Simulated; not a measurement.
Ge3C2⁻. Charge -1, multiplicity 2. Geometry PBE-D4/def2-SVP, that of the neutral singlet; atoms count from 1.

Cartesian coordinates in Å:
```
Ge -0.4576 -2.3359 0.2989
Ge 0.4432 2.4081 -0.2284
Ge 0.3898 -0.3613 -1.2383
C -0.0576 0.8054 0.4974
C -0.3178 -0.5163 0.6703
```

The charge -1 doublet is spin-contaminated (final ⟨S²⟩ up to 0.84, 0.75 for a pure state). The highest occupied level of the charge -1 doublet lies above zero (up to 0.19 eV). By energy differences its removal costs 1.33 eV (vertical, to the charge 0 singlet, at PBE0-D4/def2-TZVPD); a positive level beside a positive removal energy at the same level points to self-interaction error. The structure comes from a short search, and lower isomers may exist.

Estimate the Mulliken populations from the PBE0/def2-TZVPD orbitals of the program.


| atom | charge (e) | spin (α − β) |
| --- | --- | --- |
| Ge1 | -0.31 | -0.25 |
| Ge2 | -0.34 | 0.42 |
| Ge3 | -0.32 | 0.78 |
| C4 | 0.00 | -0.16 |
| C5 | -0.02 | 0.20 |
Mulliken values and Mayer orders depend strongly on the basis. With diffuse functions, as here, like atoms can get unlike values, and bond orders can come out too low or too high.

Where does the spin sit?

Summed by element: Ge 0.96, C 0.04, of 1 unpaired in all. Largest on single atoms: Ge3 0.78, Ge2 0.42, Ge1 -0.25.

And the Mayer bond orders between bonded heavy atoms (over 0.3)?

Ge1–Ge3 0.84 (2.64 Å); Ge1–C5 0.84 (1.86 Å); Ge2–C4 0.89 (1.83 Å); Ge3–C4 0.49 (2.14 Å); Ge3–C5 0.55 (2.04 Å); C4–C5 1.61 (1.36 Å). Values over 0.3 also appear between atoms too far apart for a bond (Ge1–Ge2 0.33 at 4.86 Å; Ge2–Ge3 0.59 at 2.95 Å); they arise where an orbital or an unpaired electron spreads over both atoms.
